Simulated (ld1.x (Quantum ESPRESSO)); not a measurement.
## Logarithmic derivatives: Dy (Z = 66), PAW

ld1.x (Quantum ESPRESSO) 7.5 input, shortened:

```
&input
   title='Dy', zed=66., rel=2, dft='PBE', iswitch=3,
   config='[Xe] 4f9.5 5d0.5 6s2 6p0', rel_dist='average'
 /
 &inputp
   pseudotype=3, lpaw=.true., tm=.true., lloc=-2, rcloc=0.80,
   nlcc=.false.,
   which_augfun='PSQ', rmatch_augfun_nc=.true.
 /
8
5S  1  0   2.00   0.00  1.95  2.15  0.0
6S  2  0   2.00   0.00  1.95  2.15  0.0
5P  2  1   6.00   0.00  2.00  2.15  0.0
6P  3  1   0.00   0.00  2.00  2.15  0.0
5D  3  2   0.50   0.00  2.15  2.25  0.0
5D  3  2   0.00   0.85  2.15  2.25  0.0
4F  4  3   9.50   0.00  0.85  1.05  0.0
4F  4  3   0.00   1.00  0.85  1.05  0.0
 &test
   configts(1)='4f9.5 5s2 5p6 5d0.5 6s2 6p0'
 /
```

Open shells are filled in proportion to 2j + 1 (rel_dist='average').

The phase is arctan(r·u′/u) with u = r·R(r), unwrapped; energies in Ry, scanned from -6 to 5 Ry. A pole is an energy at which the radial function vanishes at the test radius. The pseudo phase is shifted by a multiple of π to meet the all-electron one at the reference energy, and phase errors are pseudo minus all-electron; the curves can meet again beyond the range given. Levels narrower than the energy grid can be missing from the lists of poles.

Problem. For each channel, where are the poles, and over which energies does the pseudopotential scatter like the atom?

Solution.

```
channel  radius (bohr)  reference energy (Ry)  poles, all-electron       poles, pseudo  unbroken range about the reference energy with phases within 0.05 rad  phase error 1 Ry above the reference energy (rad)
      s           2.44                  -0.30                -3.54               -3.54                                                        the whole range                                             +0.014
   p1/2           2.44                  -0.11                -1.86  -3.48, -1.88, 0.95                                                            -2.4 to 0.5                                             -2.386
   p3/2           2.44                  -0.09                -1.38        -1.50, -1.33                                                            -1.4 to 1.6                                             +0.007
   d3/2           2.44                  -0.14                 1.36                1.36                                                              below 3.9                                             -0.000
   d5/2           2.44                  -0.12                 1.45                1.45                                                              below 3.9                                             -0.000
   f5/2           2.44                  -0.48                -0.42               -0.42                                                        the whole range                                             +0.000
   f7/2           2.44                  -0.42                -0.35               -0.35                                                        the whole range                                             +0.000
```

The ghost test of this file was not conclusive.

Phases in the d3/2 channel:

```json
{"E (Ry)": "-6.00", "all-electron": "1.398", "pseudo": "1.397"}
{"E (Ry)": "-5.74", "all-electron": "1.393", "pseudo": "1.393"}
{"E (Ry)": "-5.48", "all-electron": "1.389", "pseudo": "1.389"}
{"E (Ry)": "-5.22", "all-electron": "1.384", "pseudo": "1.384"}
{"E (Ry)": "-4.96", "all-electron": "1.379", "pseudo": "1.378"}
{"E (Ry)": "-4.70", "all-electron": "1.373", "pseudo": "1.372"}
{"E (Ry)": "-4.44", "all-electron": "1.366", "pseudo": "1.366"}
{"E (Ry)": "-4.18", "all-electron": "1.359", "pseudo": "1.359"}
{"E (Ry)": "-3.92", "all-electron": "1.351", "pseudo": "1.351"}
{"E (Ry)": "-3.66", "all-electron": "1.342", "pseudo": "1.342"}
{"E (Ry)": "-3.40", "all-electron": "1.332", "pseudo": "1.331"}
{"E (Ry)": "-3.14", "all-electron": "1.320", "pseudo": "1.320"}
{"E (Ry)": "-2.88", "all-electron": "1.306", "pseudo": "1.306"}
{"E (Ry)": "-2.62", "all-electron": "1.290", "pseudo": "1.290"}
{"E (Ry)": "-2.36", "all-electron": "1.270", "pseudo": "1.270"}
{"E (Ry)": "-2.10", "all-electron": "1.246", "pseudo": "1.245"}
{"E (Ry)": "-1.84", "all-electron": "1.214", "pseudo": "1.214"}
{"E (Ry)": "-1.58", "all-electron": "1.173", "pseudo": "1.172"}
{"E (Ry)": "-1.32", "all-electron": "1.114", "pseudo": "1.114"}
{"E (Ry)": "-1.06", "all-electron": "1.025", "pseudo": "1.025"}
{"E (Ry)": "-0.80", "all-electron": "0.876", "pseudo": "0.876"}
{"E (Ry)": "-0.54", "all-electron": "0.589", "pseudo": "0.589"}
{"E (Ry)": "-0.28", "all-electron": "0.014", "pseudo": "0.014"}
{"E (Ry)": "-0.02", "all-electron": "-0.691", "pseudo": "-0.692"}
{"E (Ry)": "0.24", "all-electron": "-1.105", "pseudo": "-1.105"}
{"E (Ry)": "0.50", "all-electron": "-1.310", "pseudo": "-1.310"}
{"E (Ry)": "0.76", "all-electron": "-1.427", "pseudo": "-1.427"}
{"E (Ry)": "1.02", "all-electron": "-1.502", "pseudo": "-1.502"}
{"E (Ry)": "1.28", "all-electron": "-1.557", "pseudo": "-1.557"}
{"E (Ry)": "1.54", "all-electron": "-1.600", "pseudo": "-1.600"}
{"E (Ry)": "1.80", "all-electron": "-1.636", "pseudo": "-1.636"}
{"E (Ry)": "2.06", "all-electron": "-1.669", "pseudo": "-1.669"}
{"E (Ry)": "2.32", "all-electron": "-1.700", "pseudo": "-1.701"}
{"E (Ry)": "2.58", "all-electron": "-1.732", "pseudo": "-1.734"}
{"E (Ry)": "2.84", "all-electron": "-1.765", "pseudo": "-1.769"}
{"E (Ry)": "3.10", "all-electron": "-1.803", "pseudo": "-1.810"}
{"E (Ry)": "3.36", "all-electron": "-1.848", "pseudo": "-1.861"}
{"E (Ry)": "3.62", "all-electron": "-1.904", "pseudo": "-1.928"}
{"E (Ry)": "3.88", "all-electron": "-1.978", "pseudo": "-2.025"}
{"E (Ry)": "4.14", "all-electron": "-2.084", "pseudo": "-2.184"}
{"E (Ry)": "4.40", "all-electron": "-2.246", "pseudo": "-2.479"}
{"E (Ry)": "4.66", "all-electron": "-2.513", "pseudo": "-3.046"}
{"E (Ry)": "4.92", "all-electron": "-2.945", "pseudo": "-3.731"}
```

The run behind this took 4.3 s of wall time on one thread (processor not recorded).
